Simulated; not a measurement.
Consider the formal exchange of groups at the Al–Si bond: `[CH3][AlH][SiH2][SbH2]` + `[BH2][AlH2]` → `[BH2][AlH][AlH][CH3]` + `[SiH3][SbH2]`.

Calculated with an electronic-structure code (gas phase, PBE0-D4/def2-TZVP geometries, no zero-point term in ΔE). CCSD(T)/CBS is the MP2 limit (def2-TZVPP, def2-QZVPP) plus CCSD(T) − MP2 in def2-TZVPP, frozen cores. This one scheme is used for every species. Functionals use def2-TZVPP. def2 core potentials past Kr. For Sb outer-core shells are correlated without core-valence functions, which leaves a few kJ/mol of doubt a bond. Each species was taken in one conformer, which may not be the lowest.

| species | BLYP-D4 energy (Eh) |
| --- | --- |
| `[CH3][AlH][SiH2][SbH2]` | -815.05355 |
| `[BH2][AlH2]` | -269.61077 |
| `[BH2][AlH][AlH][CH3]` | -551.96578 |
| `[SiH3][SbH2]` | -532.69144 |

Question: Work out ΔE.

Answer: ΔE = (-551.96578) + (-532.69144) − (-815.05355) − (-269.61077) = 0.00710 Eh = +18.6 kJ/mol. CCSD(T)/CBS gives +23.6 kJ/mol.

Largest T1 diagnostic among the species: 0.014.

In def2-TZVPP, CCSD(T) changes the Hartree–Fock value by +27.2 kJ/mol (the triples alone add +5.4 kJ/mol) and MP2 changes it by +35.3 kJ/mol. Leaving LDA and LC-ωPBE aside and taking each functional with its dispersion term where it has one, the values, not all of them listed here, spread over 17.9 kJ/mol, from B2PLYP to B97M-V. LDA lies +12.1 kJ/mol from PBE without D4.

Wall-clock times of runs on species here (6 to 12 atoms): BLYP-D4/def2-TZVPP single point (4 runs), 0.65 to 3.1 s each; CCSD(T)/def2-TZVPP single point (4 runs), 2.7 s to 8.4 min each. They ran on 2 to 4 threads of Arm Neoverse V1 or Intel Xeon Platinum 8488C (where recorded). Some hosts were shared, so the times are rough. The program was a development build.
